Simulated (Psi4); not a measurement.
MoO3, triplet, at a GFN2-xTB geometry (such geometries of metal compounds can be far from the true shape) (the multiplicity is a formal guess) (core potentials on Mo); BLYP/def2-SVP (Psi4).

A correct input:

The Psi4 input:
```
memory 2 GB

molecule mol {
0 3
Mo   -0.000000   -0.000000   -0.000000
O    -1.132758   -1.198745   -0.100894
O    -0.102421    1.318933   -0.990069
O     1.235179   -0.120188    1.090962
}

set {
  basis def2-svp
  reference uks
}

energy('blyp')
print_variables()
```

It converges to -293.64939 Eh.

Edit:
```diff
 O     1.235179   -0.120188    1.090962
-}
```

Question: What does the program do after this edit?

Answer: The molecule block isn't closed. The program stops before any SCF cycle: `SyntaxError: '{' was never closed`.

Edit:
```diff
-energy('blyp')
+single_point('blyp')
 print_variables()
```

Question: What does the program do after this edit?

Answer: The driver's name is misspelt. The program stops before any SCF cycle: `NameError: name 'single_point' is not defined`.

Edit:
```diff
 0 3
-Mo   -0.000000   -0.000000   -0.000000
-O    -1.132758   -1.198745   -0.100894
-O    -0.102421    1.318933   -0.990069
-O     1.235179   -0.120188    1.090962
+Mo   -0.00000000   -0.00000000   -0.00000000
+O    -1.13275813   -1.19874541   -0.10089366
+O    -0.10242080    1.31893326   -0.99006873
+O     1,23517894   -0.12018786    1.09096239
 }
```

Question: Predict the outcome of the edited job.

Answer: A coordinate of atom 4 has a decimal comma. The program stops before any SCF cycle: `qcelemental.exceptions.MoleculeFormatError: Unprocessable Molecule remnants under [psi4, xyz, xyz+, psi4+]:`.

Edit:
```diff
 O     1.235179   -0.120188    1.090962
+symmetry d2h
 }
```

Question: What happens when this is run?

Answer: A point group was forced that the molecule lacks. The program stops before any SCF cycle: `Fatal Error: User specified point group (D2h) is not a subgroup of the highest`.
